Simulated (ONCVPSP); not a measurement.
Ho (Z = 67) ONCV: all-electron and pseudo phase curves

holmium (Ho), optimised norm-conserving Vanderbilt (ONCV), made with ONCVPSP 4.0.1 (PBEsol, scalar-relativistic). Core [Kr] 4d10, reference 4f10 5s2 5p6 5d1 6s2. Waves: 5s+6s: rc 1.75 bohr, ncon 4, nbas 8, qcut 5.3 1/bohr, 2 projectors; 5p: rc 2.35 bohr, ncon 4, nbas 8, qcut 4.8 1/bohr, 2 projectors, debl 2.3 Ha; 5d: rc 2.00 bohr, ncon 5, nbas 8, qcut 4.7 1/bohr, 2 projectors, debl 0.6 Ha; 4f: rc 0.90 bohr, ncon 4, nbas 9, qcut 18.3 1/bohr, 2 projectors, debl 0.5 Ha. Local part: polynomial inside 0.80 bohr (lpopt 1, dvloc0 4 Ha). Core correction: Teter function, fcfact 3.25, rcfact 1.45.

The phase is arctan(r·R′/R) of the radial function R(r), unwrapped; energies in Ha, scanned from -4 to 5 Ha. A pole is an energy at which the radial function vanishes at the test radius. The pseudo phase is shifted by a multiple of π to meet the all-electron one at the reference energy, and phase errors are pseudo minus all-electron; the curves can meet again beyond the range given. Levels narrower than the energy grid can be missing from the lists of poles.

```csv
channel,radius (bohr),reference energy (Ha),"poles, all-electron","poles, pseudo",unbroken range about the reference energy with phases within 0.05 rad,phase error 1 Ha above the reference energy (rad)
s,1.78,-0.16,-1.27,-1.27,the whole range,-0.000
p,2.39,-1.07,"-0.85, 3.48","-0.85, 2.42, 3.59",below 2.4,-0.001
d,2.03,-0.08,1.34,1.34,below 3.3,-0.000
f,0.91,-0.35,2.13,2.13,the whole range,-0.000
```

Note: ghosts flagged at negative energy: s at -126.7 eV; GHOST(+) flagged for p at 67.1 eV. A true bound ghost makes a file unfit for plane-wave use.

Phases in the p channel:

| E (Ha) | all-electron | pseudo |
| --- | --- | --- |
| -3.98 | 1.378 | 1.377 |
| -3.50 | 1.358 | 1.357 |
| -3.02 | 1.329 | 1.329 |
| -2.54 | 1.286 | 1.286 |
| -2.06 | 1.201 | 1.201 |
| -1.58 | 0.901 | 0.901 |
| -1.10 | -1.253 | -1.253 |
| -0.62 | -1.692 | -1.692 |
| -0.14 | -1.874 | -1.875 |
| 0.34 | -2.164 | -2.166 |
| 0.82 | -3.100 | -3.102 |
| 1.30 | -4.143 | -4.143 |
| 1.78 | -4.446 | -4.448 |
| 2.26 | -4.570 | -4.584 |
| 2.74 | -4.640 | -7.765 |
| 3.22 | -4.689 | -7.821 |
| 3.70 | -4.731 | -7.863 |
| 4.18 | -4.772 | -7.902 |
| 4.66 | -4.821 | -7.946 |

Time and hardware: the ONCVPSP run behind this took 11 s (wall time) on one thread (processor not recorded).
